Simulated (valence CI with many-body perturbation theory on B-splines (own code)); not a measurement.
## Which ion has this spectrum?

A relativistic CI+MBPT calculation for an atom or ion with 32 electrons gives these levels (eV):

| J | Parity | E | g |
| --- | --- | --- | --- |
| 0 | even | 0.00 |  |
| 1 | even | 270.42 | 1.49 |
| 2 | even | 276.02 | 1.16 |
| 2 | odd | 411.05 | 1.52 |
| 1 | odd | 430.23 | 1.10 |
| 2 | odd | 481.00 | 0.76 |
| 1 | odd | 506.31 | 0.84 |
| 2 | odd | 550.77 | 1.29 |
| 2 | even | 550.79 | 1.32 |
| 3 | odd | 552.06 | 1.11 |
| 0 | even | 562.94 |  |
| 1 | even | 623.25 | 0.45 |
| 2 | even | 628.48 | 1.13 |
| 2 | odd | 675.80 | 1.55 |

The energies are calculated, and their last digits are not significant.

(1) Which is it?
A. U60+
B. Th58+
C. Ac57+
D. Ra56+

Answers

(1) B. Th58+, ground level (4s^2 4p1/2^2) J=0.

Run time: a run of the calculation behind this needed 2.7 min (wall time) on one thread of Arm Neoverse V2. The host was shared with other jobs.
